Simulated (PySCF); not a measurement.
Electron correlation in Db⁹⁴⁺ (dubnium, charge +94)

[Ne] 3s1, 2S determinant. Calculation: PySCF 2.14, in an uncontracted even-tempered set (16 s from 40 bohr⁻², ratio 2.5; 13 p from 52 bohr⁻², ratio 2.5; 4 d from 180 bohr⁻², ratio 2.7; 4 f from 280 bohr⁻², ratio 2.7); scalar relativity by spin-free X2C-1e. Frozen: 1s2; 9 electrons correlated; the 18 highest virtual orbitals of each spin left out.

MP2 pair energies summed by pair of shells (mhartree):

```json
{"pair": "2p-2p", "energy": "-258.51", "share (%)": "62.2"}
{"pair": "2s-2p", "energy": "-89.82", "share (%)": "21.6"}
{"pair": "2p-3s", "energy": "-43.34", "share (%)": "10.4"}
{"pair": "2s-2s", "energy": "-17.29", "share (%)": "4.2"}
{"pair": "2s-3s", "energy": "-6.93", "share (%)": "1.7"}
```

Total MP2 correlation energy: -415.90 mhartree.

At this charge the one-electron X2C treatment keeps the bare 1/r₁₂, with no two-electron picture change or Breit term. The effect here is smaller than on the frozen 1s shell; and a scalar Hamiltonian misses the large spin-orbit splitting of the p shells, which matters for ns² → np² pairs.
